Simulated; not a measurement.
The rutherfordium ion Rf2+, configuration [Rn] 5f14 7s2. All-electron calculation, non-relativistic Kohn-Sham, r2SCAN, spin-polarised, spherical densities, point nucleus; meta-GGA in the generalised Kohn-Sham scheme; relativity is left out, which matters for an element this heavy. Program: a radial shooting solver on a logarithmic mesh with Libxc functionals.

Normalised radial functions P(r) = r R(r), r in bohr:

```
   r/bohr * 6d (the largest magnitude, 0.772, reaches the edge; | marks zero)
 0.002757                             *
 0.003235                             *
 0.003796                             *
 0.004419                             *
 0.005186                             *
 0.006086                             *
 0.007142                             *
 0.008381                             *
 0.009757                             *
  0.01145                             *
  0.01344                             *
  0.01577                             *
   0.0185                             |*
  0.02154                             |*
  0.02528                             |*
  0.02967                             | *
  0.03481                             |  *
  0.04085                             |  *
  0.04756                             |   *
  0.05581                             |    *
  0.06549                             |     *
  0.07686                             |     *
  0.09019                             |     *
   0.1058                             |   *
   0.1232                             | *
   0.1446                            *|
   0.1697                        *    |
   0.1991                      *      |
   0.2337                     *       |
    0.272                      *      |
   0.3192                          *  |
   0.3746                             |  *
   0.4396                             |        *
   0.5159                             |           *
   0.6006                             |           *
   0.7048                             |       *
   0.8271                             |*
   0.9707                     *       |
    1.139            *                |
    1.326      *                      |
    1.556  *                          |
    1.826  *                          |
    2.143    *                        |
    2.515        *                    |
    2.951             *               |
    3.436                  *          |
    4.032                      *      |
    4.731                         *   |
    5.552                           * |
    6.516                            *|
    7.585                             *
    8.901                             *
    10.45                             *
```

6d (empty): eigenvalue -21.336 eV, 3 radial nodes at r = 0.135, 0.345, 0.839 bohr, <r> = 2.11 bohr, 90 % of the charge inside 3.17 bohr.

Time and hardware: the calculation behind this took 0.27 s (wall time) on one thread of Arm Neoverse V2. The host was shared, so the time is rough.
